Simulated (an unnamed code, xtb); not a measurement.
One start, two levels: GeF(CH3)3, start shape: trigonal monopyramidal, C at the apex.

```xyz
14

Ge     0.2349    -0.6761    -0.3796
C      0.8342     0.5941     0.9574
H      1.0008     0.0766     1.9021
H      1.7644     1.0571     0.6283
H      0.0745     1.3637     1.0944
C      0.1326     0.7504    -1.6890
H      0.4309     1.6912    -1.2263
H      0.7996     0.5283    -2.5220
H     -0.8903     0.8349    -2.0559
C     -1.3085    -1.1000     0.7149
H     -1.9157    -1.8526     0.2118
H     -0.9763    -1.4866     1.6783
H     -1.9025    -0.1995     0.8707
F      1.7212    -1.5815    -0.1856
```
Charge 0, spin multiplicity 1.

With GFN2-xTB (xtb 6.7.1) the first stationary point (minimum) lies 34.3 kcal/mol below the start; the intended bonds are there, in a shape that is four-coordinate with largest angles of 115° and 115°; point group C3v.

Q: What does PBE0/def2-TZVP, restricted as run in the unnamed code give from the same start?

A: The same connectivity: the first stationary point (minimum) lies 38.8 kcal/mol below the start; the intended bonds are there, in a shape that is tetrahedral; point group C3v.
Bond lengths (Å): Ge1–C2 1.944, Ge1–C6 1.944, Ge1–C10 1.944, Ge1–F14 1.759, C2–H3 1.091, C2–H4 1.091, C2–H5 1.092, C6–H7 1.092, C6–H8 1.091, C6–H9 1.091, C10–H11 1.091, C10–H12 1.091, C10–H13 1.092; angles (°): C2–Ge1–C6 113.5, C2–Ge1–C10 113.4, C2–Ge1–F14 105.1, C6–Ge1–C10 113.4, C6–Ge1–F14 105.1, C10–Ge1–F14 105.1, Ge1–C2–H3 110.1, Ge1–C2–H4 110.1, Ge1–C2–H5 110.7, H3–C2–H4 108.7, H3–C2–H5 108.6, H4–C2–H5 108.6, Ge1–C6–H7 110.7, Ge1–C6–H8 110.1 (the first ones only).  Bonds are judged by distance (1.2 times the sum of covalent radii, 1.32 for bridging hydrogen, 1.5 where pieces are held stiffly; atoms across a flat four-ring of two O, N, S or halogen bridges, and doubly bridged s-block atoms, are not joined).
